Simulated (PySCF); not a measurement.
Work out the structure from these simulated measurements.

Formula: C4HClN2O.

| Property | Result |
| --- | --- |
| 1H NMR | chemical shifts (computed TMS as zero) by class: 3.08 (1 H) ppm [GIAO PBE0/pcSseg-1] |
| UV, strongest line | among the 8 lowest singlet transitions: S5 at 6.65 eV (187 nm, f = 0.248) [TDDFT wB97X-D/def2-SVPD] |
| Polarisability | 75.1 au [wB97X-D/def2-SVPD] |
| Triplet | lowest triplet excitation (Tamm–Dancoff): 3.93 eV [TDA wB97X-D/def2-SVPD] |
| Rotational structure | rotational constants A, B, C: 6.654, 0.973, 0.849 GHz [GFN2-xTB] |
| Dipole | 0.98 D [wB97X-D/def2-SVPD] |
| NMR, other nuclei | isotropic shieldings of nuclei other than C and H, by class: -160 (1 N), -23 (1 N), -87 (1 O), 724 (1 Cl) ppm [GIAO PBE0/pcSseg-1] |
| UV, first state | lowest singlet excitation: 5.67 eV (219 nm, f = 0.001) [TDDFT wB97X-D/def2-SVPD] |
| 13C NMR | chemical shifts (computed TMS as zero) by class: 177.0 (1 C), 161.2 (1 C), 96.3 (1 C), 75.5 (1 C) ppm [GIAO PBE0/pcSseg-1] |

Gas-phase values; electronic properties from PySCF, density fitting. Levels stand in brackets. Isolated species at its GFN2-xTB geometry, gas phase. NMR classes are plain means over equivalent atoms (diastereotopic ones count apart unless rotation or inversion swaps them), as if these changed places fast.

Task: Propose a structure and show how it fits.

Result: Numbering: `[CH:1]#[C:2][c:3]1[n:4][o:5][c:6]([Cl:7])[n:8]1`. Its formula, C4HClN2O, gives 5 degrees of unsaturation: 1 ring and 4 π bonds in the structure found (Kekulé form). 4 carbons fall into 4 classes; from least to most shielded: aromatic C–Cl carbon [C6] (177.0 ppm), substituted aromatic carbon [C3] (161.2 ppm), terminal alkyne carbon [C1] (96.3 ppm), alkyne carbon [C2] (75.5 ppm). The one hydrogen (3.08 ppm): alkyne hydrogen. The other shieldings belong to: -160 ppm, pyridine-type nitrogen [N4]; -23 ppm, pyridine-type nitrogen [N8]; -87 ppm, ring oxygen [O5]; 724 ppm, aryl chlorine [Cl7]. The optimised geometry has point group Cs and is an asymmetric top. Structure: `C#Cc1noc(Cl)n1`. Computed isomers that give other values at the same levels: `N#Cc1ncc(Cl)o1` (13C chemical shifts (computed TMS as zero) by class: 151.9 (1 C), 141.3 (1 C), 133.5 (1 C), 114.1 (1 C) ppm); `N#Cc1nc(Cl)co1` (13C chemical shifts (computed TMS as zero) by class: 146.4 (1 C), 145.0 (1 C), 141.1 (1 C), 114.0 (1 C) ppm); `N#Cc1cc(Cl)on1` (13C chemical shifts (computed TMS as zero) by class: 171.4 (1 C), 145.7 (1 C), 115.2 (1 C), 115.2 (1 C) ppm). The assignments are read from this structure; whether some other isomer fits the data as well wasn't checked.

Wall-clock times with 9 atoms in the input: PBE0/pcSseg-1 NMR shielding (4 runs), 27 to 29 s each; TDDFT wB97X-D/def2-SVPD, 51 s. They ran on one thread (processor not recorded). Each time covers all that its run computed.
